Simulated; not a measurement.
Reactions of C$_{2}$H$_{4}$FIn (`C=[CH][InH][F]`).

Gas-phase electronic energies from the program, PBE0-D4/def2-TZVP geometries. CBS: MP2 limit from def2 TZ/QZ plus the TZ coupled-cluster correction, frozen cores. This one scheme is used for every species. Elements past krypton have def2 core potentials. For In, Sn outer-core shells are correlated without core-valence functions, which leaves a few kJ/mol of doubt a bond. Each species was taken in one conformer, which may not be the lowest.

Question: Order these by ΔE at CCSD(T)/CBS, lowest first. (An estimate is asked.)
A. `C=[CH][InH][F]` + H₂O → `[OH][InH][F]` + `C=C`
B. `C=[CH][InH][F]` + `C=CC` → `C=CC(=C)C` + `[F][InH2]`
C. `C=[CH][InH][F]` + `C=[CH][SnH3]` → `C=[CH][SnH2][CH]=C` + `[F][InH2]`
D. `C=[CH][InH][F]` + `CF` → `F[CH2][InH][F]` + `C=C`

Answer: A (-33.0 kJ/mol), B (-2.8 kJ/mol), C (+6.6 kJ/mol), D (+28.8 kJ/mol).

Largest T1 diagnostic: 0.017, for `[OH][InH][F]`.

Wall-clock times of runs on species here: PBE0-D4/def2-TZVP vibrational analysis (9 runs), 0.8 s to 4.8 min each. They ran on 2 to 4 threads of various AMD EPYC and Arm Neoverse processors (where recorded). Some shared hosts; development build.
